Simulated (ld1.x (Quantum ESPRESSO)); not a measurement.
## LDA (PZ) TM dataset for cerium (Ce), non-relativistic all-electron reference.

The input file (ld1.x (Quantum ESPRESSO) 7.5):

```
&input
   title='Ce', zed=58., rel=0, dft='PZ', iswitch=3,
   config='[Xe] 4f1 5d1 6s1.5 6p0',
   nld=4, rlderiv=3.00, eminld=-5.0, emaxld=5.0, deld=0.02
 /
 &inputp
   pseudotype=2, tm=.true., lloc=2,
   nlcc=.true., new_core_ps=.true., rcore=1.40,
   file_pseudopw='Ce.UPF', file_wfcaegen='ae.wfc', file_wfcncgen='nc.wfc', file_beta='beta', file_chi='chi'
 /
4
5S  1  0   2.00   0.00  1.60  1.60  0.0
5P  2  1   6.00   0.00  2.75  2.75  0.0
4F  4  3   1.00   0.00  1.65  1.65  0.0
5D  3  2   1.00   0.00  2.05  2.05  0.0
 &test
   configts(1)='4f1 5s2 5p6 5d1 6s1.5 6p0'
 /
```

Command:

```bash
ld1.x < Ce.in > Ce.out
```

The program printed (shortened: banner, matrices, multipoles, cross overlaps and the repeated all-electron block are left out):

```
[... start of the log left out ...]
       r > 1.40 : true rho core
      Core charge pseudized with two Bessel functions
      Integrated core pseudo-charge :  11.84

      Wfc   5S  rcut= 1.591  Using Troullier-Martins method

      Wfc   5P  rcut= 2.758  Using Troullier-Martins method

      Wfc   4F  rcut= 1.632  Using Troullier-Martins method

       Warning: n=2, l=0 expected 1 nodes, found 2
       Setting wfc to zero for this iteration
       (This warning will only be printed once per wavefunction)

     ------------------- End of pseudopotential generation -------------------

     Computing logarithmic derivative in   2.99165

       Warning: n=4, l=3 expected 0 nodes, found 1
       Setting wfc to zero for this iteration
       (This warning will only be printed once per wavefunction)

       Warning: n=1, l=0 expected 0 nodes, found 1
       Setting wfc to zero for this iteration
       (This warning will only be printed once per wavefunction)

       Warning: n=2, l=1 expected 0 nodes, found 1
       Setting wfc to zero for this iteration
       (This warning will only be printed once per wavefunction)

 %%%%%%%%%%%%%%%%%%%%%%%%%%%%%%%%%%%%%%%%%%%%%%%%%%%%%%%%%%%%%%%%%%%%%%%%%%%%%%
     Error in routine run_pseudo (1):
     Errors in PS-KS equation
 %%%%%%%%%%%%%%%%%%%%%%%%%%%%%%%%%%%%%%%%%%%%%%%%%%%%%%%%%%%%%%%%%%%%%%%%%%%%%%

     stopping ...
```

The run stopped because the pseudo-atom solver did not find the valence states with the expected number of nodes, which is the usual sign of a ghost state.

The run took about 0.81 s on one core of a shared server CPU.
